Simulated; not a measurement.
A set of 12 reactions (redistribution), with CCSD(T)/CBS values in kJ/mol:

| reaction | ΔE |
| --- | --- |
| `CO[SiH2][SiH2]O` + `[OH][In]([OH])[F]` → `CO[SiH](O)[SiH2]O` + `[OH][InH][F]` | -86.6 |
| `CO[SiH2][SiH2]O` + `[NH2][AlH][CH2]Br` → `CO[SiH2][SiH2]N` + `[OH][AlH][CH2]Br` | -2.8 |
| `CO[SiH2][SiH2]O` + `[F][InH][I]` → `CO[SiH2][SiH](O)F` + `[InH2][I]` | -83.1 |
| `CO[SiH2][SiH2]O` + `[Br][InH2]` → `CO[SiH2][SiH3]` + `[OH][InH][Br]` | 44.3 |
| `CO[SiH2][SiH2]O` + `F[SiH3]` → `O[SiH2]F` + `CO[SiH2][SiH3]` | -35.9 |
| `CO[SiH2][SiH2]O` + `C[Se]P` → `CO[SiH2]P` + `C[Se][SiH2]O` | -80.1 |
| `CO[SiH2][SiH2]O` + `NB(S)O[SiH3]` → `O[SiH2][SiH2]O[SiH3]` + `COB(N)S` | -9.8 |
| `O[Si](O)(O)[O][Ti]([Cl])([Cl])[Cl]` + `C[SeH]` → `O[Si](O)(O)[SeH]` + `C[O][Ti]([Cl])([Cl])[Cl]` | 104.4 |
| `CO[SiH2][SiH2]O` + `[F][GeH3]` → `CO[SiH3]` + `O[SiH2][GeH2][F]` | -19.4 |
| `CO[SiH2][SiH2]O` + `C#C[SiH](C)Cl` → `C[SiH2][SiH2]O` + `C#C[SiH](Cl)OC` | -14.3 |
| `CO[SiH2][SiH2]O` + `[OH][Ga]([SH])[SiH2]F` → `O[SiH2][SiH2][SiH2]F` + `C[O][Ga]([OH])[SH]` | 36.6 |
| `CO[SiH2][SiH2]O` + `OCS[SiH3]` → `OC[SiH2]O` + `CO[SiH2]S[SiH3]` | -116.8 |

Isolated molecules relaxed with PBE0-D4/def2-TZVP; ΔE leaves out vibrations. CBS: MP2 limit from def2 TZ/QZ plus the TZ coupled-cluster correction, frozen cores. This one scheme is used for every species. Functionals use def2-TZVPP. B3LYP here is the variant with VWN-RPA as its local correlation; programs differ in this. def2 core potentials past Kr. For Br, Ga, Ge, I, In, Se, Ti outer-core shells are correlated without core-valence functions, which leaves a few kJ/mol of doubt a bond. Scalar relativity is left out up to krypton. One conformer a species, not always the lowest. Close contacts that the SMILES don't draw, and that count in the energies: Br···Al 2.84 Å in `[NH2][AlH][CH2]Br`; Br···Al 2.72 Å in `[OH][AlH][CH2]Br`.

(1) Give the mean, mean absolute and largest difference (level minus CCSD(T)/CBS, kJ/mol) for: PBE-D4, B3LYP-D4, ωB97X-V, B2PLYP, PBE, r2SCAN, B3LYP, HF/def2-TZVPP, SCS-MP2/def2-TZVPP, CCSD(T)/def2-TZVPP, HF/def2-QZVPP, SCS-MP2/def2-QZVPP, MP2/CBS(def2), CCSD/CBS(def2). (Best estimate.)

The largest T1 diagnostic in the set is 0.024, for `C[O][Ti]([Cl])([Cl])[Cl]` (customary mark 0.02).

CCSD(T)/CBS is a level of theory with its own doubt, and the functionals carry their triple-zeta basis error, so these figures describe this set and don't rank the functionals.

Results:

(1) The program gave:
| level | mean | mean absolute | largest |
| --- | --- | --- | --- |
| PBE-D4 | 1.9 | 5.4 | 16.9 |
| B3LYP-D4 | 1.7 | 3.3 | 7.9 |
| ωB97X-V | 1.2 | 2.6 | 7.2 |
| B2PLYP | 0.7 | 2.1 | 4.2 |
| PBE | 2.0 | 5.8 | -19.9 |
| r2SCAN | 0.1 | 2.3 | 5.7 |
| B3LYP | 1.9 | 4.4 | 10.5 |
| HF/def2-TZVPP | -0.1 | 6.7 | -18.3 |
| SCS-MP2/def2-TZVPP | -0.2 | 1.7 | -5.1 |
| CCSD(T)/def2-TZVPP | -0.1 | 2.4 | -5.5 |
| HF/def2-QZVPP | -0.1 | 6.8 | -18.0 |
| SCS-MP2/def2-QZVPP | -0.2 | 1.3 | -5.1 |
| MP2/CBS(def2) | -1.5 | 2.1 | -9.4 |
| CCSD/CBS(def2) | -0.1 | 1.6 | -3.9 |

Wall times of runs on species here (4 to 14 atoms): PBE-D4/def2-TZVPP single point (37 runs), 0.65 to 9 s each on 2 to 8 threads, plus one NVIDIA H100 GPU for 4 of the runs; B3LYP-D4/def2-TZVPP single point (37 runs), 0.85 to 18 s each on 2 to 8 threads, plus one NVIDIA H100 GPU for 4 of the runs; wB97X-V/def2-TZVPP single point (37 runs), 2 to 13 s each on 2 to 8 threads, plus one NVIDIA H100 GPU for 4 of the runs; MP2/def2-QZVPP single point (34 runs), 2.4 to 45 s each on 2 to 8 threads, plus one NVIDIA H100 GPU for 6 of the runs; PBE0-D4/def2-TZVP relaxation (37 runs), 2.8 s to 3.9 min each on 2 to 8 threads, plus one NVIDIA H100 GPU for 6 of the runs; PBE0-D4/def2-TZVP vibrational analysis (27 runs), 7.5 s to 4 min each on 2 to 8 threads, plus one NVIDIA H100 GPU for 2 of the runs. They ran on various AMD EPYC, Arm Neoverse and Intel Xeon processors (where recorded). Some hosts and some GPUs were shared, so the times are rough. The program was a development build.
